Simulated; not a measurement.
The numbers below are computed, except where a source is named.
The nuclear charge of the francium ion Fr2+ is varied continuously with 85 electrons held in [Hg] 6p5. Level of theory: non-relativistic Kohn-Sham, r2SCAN, spin-polarised, spherical densities, point nucleus; open shells are filled with parallel spins first (spin-orbit coupling, left out, can overturn this in heavy ions); meta-GGA in the generalised Kohn-Sham scheme; relativity is left out, which matters for an element this heavy (a radial shooting solver on a logarithmic mesh with Libxc functionals). By the Hellmann-Feynman theorem dE/dZ = E(electron-nucleus)/Z, the electronic potential at the nucleus.

| Z | E (hartree) | E(electron-nucleus)/Z (hartree) | HOMO | e(HOMO) (eV) | <r> HOMO (bohr) |
|---|---|---|---|---|---|
| 86 | -21870.8035 | -604.046 | 6p | -15.761 | 2.409 |
| 86.1 | -21931.2536 | -604.957 | 6p | -16.757 | 2.386 |
| 86.2 | -21991.7948 | -605.867 | 6p | -17.768 | 2.364 |
| 86.3 | -22052.4271 | -606.778 | 6p | -18.793 | 2.343 |
| 86.4 | -22113.1504 | -607.688 | 6p | -19.832 | 2.322 |
| 86.5 | -22173.9646 | -608.598 | 6p | -20.885 | 2.302 |
| 86.6 | -22234.8699 | -609.507 | 6p | -21.952 | 2.282 |
| 86.7 | -22295.8660 | -610.416 | 6p | -23.032 | 2.263 |
| 86.8 | -22356.9531 | -611.326 | 6p | -24.125 | 2.245 |
| 86.9 | -22418.1311 | -612.234 | 6p | -25.232 | 2.227 |
| 87 | -22479.4000 | -613.143 | 6p | -26.351 | 2.209 |
| 87.1 | -22540.7597 | -614.051 | 6p | -27.483 | 2.192 |
| 87.2 | -22602.2103 | -614.960 | 6p | -28.628 | 2.175 |
| 87.3 | -22663.7516 | -615.867 | 6p | -29.786 | 2.159 |
| 87.4 | -22725.3837 | -616.775 | 6p | -30.955 | 2.143 |
| 87.5 | -22787.1066 | -617.683 | 6p | -32.138 | 2.128 |
| 87.6 | -22848.9203 | -618.590 | 6p | -33.332 | 2.112 |
| 87.7 | -22910.8247 | -619.497 | 6p | -34.538 | 2.098 |
| 87.8 | -22972.8197 | -620.404 | 6p | -35.757 | 2.083 |
| 87.9 | -23034.9055 | -621.311 | 6p | -36.987 | 2.069 |
| 88 | -23097.0820 | -622.218 | 6p | -38.229 | 2.055 |

The central difference of E at Z = 87 is -613.143 hartree, to compare with the third column; the second derivative is -9.08 hartree.

Time and hardware: 21 timed runs behind this took 0.15 to 0.16 s of wall time each (median 0.15 s), on one thread (processor not recorded).
